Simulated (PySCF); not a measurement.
Mean polarisability (bohr³) of eight compounds of closed-shell metals: PBE beside HF, computed with PySCF for isolated molecules in the bases named; differences from unrounded values. The eight are the first of their class met in an unordered collection, after screening for sound electronic states; none was chosen by its value. Each molecule has one DFT geometry for both levels.

| molecule | basis | HF | PBE | difference |
|---|---|---|---|---|
| Be(SeH)(GeH3) (BeGeH₄Se), SMILES [SeH][Be][GeH3] | def2-TZVPD | 77.4 | 87.6 | 10.2 |
| CH5AlBrNO, SMILES [Al]([NH2])([O]C)[Br] | def2-TZVP | 58.9 | 68.6 | 9.7 |
| Al(F)(Me)2(SH2) (C2H8AlFS), SMILES S.[CH3][Al]([CH3])[F] (of its parts, which are bonded in the computed structure), neutral, multiplicity 1 | def2-TZVP | 64.4 | 73.1 | 8.6 |
| Ga(H)(Cl)(Et) (C2H6ClGa), SMILES [CH2]([GaH][Cl])C | def2-TZVP | 59.5 | 66.8 | 7.3 |
| Al(F)2(OH)(AsH3) (AlAsF₂H₄O), SMILES [AsH3].[OH][Al]([F])[F] (of its parts, which are bonded in the computed structure), neutral, multiplicity 1 | def2-TZVP | 48.0 | 56.9 | 9.0 |
| Mg(iPr)(NH2) (C₃H₉MgN), SMILES C[CH](C)[Mg][NH2] | def2-TZVP | 65.6 | 79.3 | 13.7 |
| CH3AlClFO, SMILES C[O][Al]([F])[Cl] | def2-TZVP | 42.8 | 50.9 | 8.1 |
| Al(H)2(Me)(AsH3) (CH8AlAs), SMILES [AsH3].[AlH2][CH3] (of its parts, which are bonded in the computed structure), neutral, multiplicity 1 | def2-TZVP | 70.3 | 79.5 | 9.2 |

PBE lies below HF in 0 and above it in 8 of the eight; the mean signed difference is 9.5 and the largest 13.7 bohr³.
